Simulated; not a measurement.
Consider the ligand exchange at the Si–C bond: `N[SiH2][SiH2]CO` + NH₃ → `N[SiH2][SiH2]N` + CH₃OH.

Isolated molecules relaxed with PBE0-D4/def2-TZVP; ΔE leaves out vibrations. CBS: MP2 limit from def2 TZ/QZ plus the TZ coupled-cluster correction, frozen cores. This one scheme is used for every species. Functionals use def2-TZVPP. Each species was taken in one conformer, which may not be the lowest.

| species | B2PLYP energy (Eh) |
| --- | --- |
| `N[SiH2][SiH2]CO` | -752.20543 |
| NH₃ | -56.53655 |
| `N[SiH2][SiH2]N` | -693.08318 |
| CH₃OH | -115.68264 |

(1) Work out ΔE.

Largest T1 diagnostic among the species: 0.012.

Results:

(1) ΔE = (-693.08318) + (-115.68264) − (-752.20543) − (-56.53655) = -0.02384 Eh = -62.6 kJ/mol. CCSD(T)/CBS gives -59.8 kJ/mol.

In def2-TZVPP, CCSD(T) changes the Hartree–Fock value by +15.6 kJ/mol (the triples alone add +2.6 kJ/mol) and MP2 changes it by +12.1 kJ/mol. From PBE to PBE0 (25 % exact exchange), in def2-TZVPP and without D4, ΔE moves by −6.0 kJ/mol.

Wall-clock times of runs on species here: PBE0-D4/def2-TZVP vibrational analysis (3 runs), 7.5 to 68 s each. They ran on 2 to 4 threads of AMD EPYC 7R13 or Intel Xeon 6975P-C (where recorded). Some shared hosts; development build.
